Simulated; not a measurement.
Two structures of CH10BNO, singlet, reached by relaxing down either side of one saddle point (PBE0-D4/def2-TZVP). Energies are electronic, without zero-point energy. Basis: def2-TZVPP and def2-QZVPP; cores frozen in the correlated methods. Extrapolation: Hartree–Fock as exp(−7.88 √X), correlation as X^−2.97. First:

| atom | x (Å) | y (Å) | z (Å) |
| --- | --- | --- | --- |
| B1 | -0.5472 | -0.9995 | 0.6255 |
| C2 | 0.2472 | -0.0805 | 1.6754 |
| H3 | -1.5630 | -0.4941 | 0.1779 |
| H4 | -0.7186 | -2.1437 | 0.9833 |
| H5 | 0.3602 | -0.2259 | -1.1754 |
| O6 | 0.3790 | -1.1367 | -0.7166 |
| H7 | -0.8934 | 1.3597 | -1.1253 |
| N8 | -0.0667 | 1.2543 | -1.7059 |
| H9 | 1.2088 | -0.5107 | 1.9870 |
| H10 | 0.4510 | 0.9389 | 1.3202 |
| H11 | -0.3433 | 0.0267 | 2.5916 |
| H12 | 1.2838 | -1.3403 | -0.4597 |
| H13 | -0.3534 | 1.3251 | -2.6744 |
| H14 | 0.5558 | 2.0266 | -1.5036 |

Second:

B1  (-0.657, -1.832, -0.081)
C2  (0.261, 0.845, 1.859)
H3  (-1.698, -1.307, -0.349)
H4  (-0.479, -2.436, 0.940)
H5  (0.211, 0.402, -1.847)
O6  (0.325, -1.736, -1.004)
H7  (0.244, 1.166, 0.817)
N8  (0.057, 1.401, -1.760)
H9  (1.107, 0.177, 2.030)
H10  (0.359, 1.714, 2.509)
H11  (-0.665, 0.322, 2.103)
H12  (1.143, -2.164, -0.737)
H13  (-0.889, 1.584, -2.071)
H14  (0.679, 1.863, -2.411)
(Å)

(1) Which bonds change from the first to the second?

(2) Give the saddle point's structure and its height above each. (To be estimated.)

The T1 diagnostic stays at or below 0.012.

Results:

(1) CH₅B ([BH2][CH3]) + H₂O + NH₃ → BH₃O ([BH2][OH]) + CH₄ + NH₃; bonds formed: C2–H7, H5–N8; dative contacts that become bonds: B1–O6; bonds broken: B1–C2, H5–O6, H7–N8.

(2) By the calculation: 28.59 kcal/mol above the first and 41.95 kcal/mol above the second (CCSD(T) at an estimated basis limit (MP2 extrapolated from triple and quadruple zeta, plus CCSD(T) − MP2 in triple zeta)).
```
atom    x (Å)    y (Å)    z (Å)
  B1  -0.4443  -1.0754   0.2462
  C2   0.1152   0.3378   1.3153
  H3  -1.5301  -0.7580  -0.2044
  H4  -0.5020  -1.9078   1.1233
  H5   0.3646   0.2412  -1.7063
  O6   0.4908  -1.4046  -0.8218
  H7  -0.0505   0.6699  -0.0564
  N8   0.0115   1.1127  -1.2945
  H9   1.0918  -0.0013   1.6652
 H10   0.1785   1.4387   1.2850
 H11  -0.6349   0.1394   2.0805
 H12   1.1692  -2.0022  -0.5105
 H13  -0.9062   1.3265  -1.6626
 H14   0.6465   1.8829  -1.4589
```

The step is the kind of ligand exchange by which a precursor binds to a hydroxyl group, or is hydrolysed, in atomic layer deposition of oxides.

Labels in which every atom is bracketed show which atoms are joined, not bond orders.

For scale, one of the runs: CCSD(T)/def2-TZVPP, 264 basis functions, launched by `dft run in.yaml --threads 3 --pin off --events-out ev --progress --plain --max-ram 6092MiB`. The run took 3.5 min on 3 CPU threads of an Intel Xeon (shared host), with 2.9 GiB of host memory at its peak.
